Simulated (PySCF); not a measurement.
## [Ni(NCH)6]2+: what the settings change

The complex [Ni(NCH)6]2+ (charge +2) contains Ni(II), shell d8. The structure is a PBE0-D3(BJ)/def2-SVP, IEF-PCM water geometry optimised for multiplicity 3; coordination octahedral, point group C2, metal–donor distances 2.06 Å.

```
19

Ni    0.000    0.000    0.000
N     0.001    2.064    0.001
C     0.011    3.212    0.008
H     0.021    4.299    0.016
N     0.001   -2.063    0.002
C    -0.004   -3.211    0.010
H    -0.009   -4.298    0.018
N     0.001   -0.002    2.063
C     0.006   -0.022    3.210
H     0.011   -0.041    4.297
N     0.002   -0.001   -2.063
C     0.022   -0.006   -3.210
H     0.041   -0.011   -4.297
N     2.063   -0.001   -0.002
C     3.211    0.004   -0.010
H     4.298    0.009   -0.018
N    -2.064   -0.001   -0.001
C    -3.212   -0.011   -0.008
H    -4.299   -0.021   -0.016
```

Method (PySCF 2.14, density fitting): CASSCF(8,5) with orbitals averaged over all microstates of the shell, strongly contracted NEVPT2 on the averaged canonical orbitals; basis x2c-TZVPall on the metal, x2c-SVPall elsewhere; spin-free X2C; IEF-PCM water; spin-orbit coupling by state interaction with the mean-field operator over all roots.

Base run: NEVPT2 ground state 3B (from 3A2g), next 3A (from 3T2g) at 11517, then 3A (from 3T2g) at 11534 cm⁻¹, 10Dq(CASSCF) 8605, B(CASSCF) 1264, ζ 649 cm⁻¹, D 0.07 cm⁻¹, g 2.201 2.201 2.202, μeff(300 K) 3.17 μB.

(1) What happens with orbitals averaged over the highest spin alone?

NEVPT2 lifts 3A (from 3T2g) from 8798 to 11534 cm⁻¹; on the d shell alone it tends to overshoot states that fill the eg-type orbitals.

Answers

(1) NEVPT2 ground state 3B (from 3A2g), next 3A (from 3T2g) at 11314, then 3A (from 3T2g) at 11330 cm⁻¹, 10Dq(CASSCF) 8598, B(CASSCF) 1268, ζ 650 cm⁻¹, D 0.07 cm⁻¹, g 2.206 2.206 2.206, μeff(300 K) 3.18 μB.

Run times: of two timed runs behind this (inputs of 19 atoms), the shorter needed 37 s of wall time and the longer 39 s, on one thread of Intel Xeon Platinum 8488C. The hosts were shared, so the times are rough.
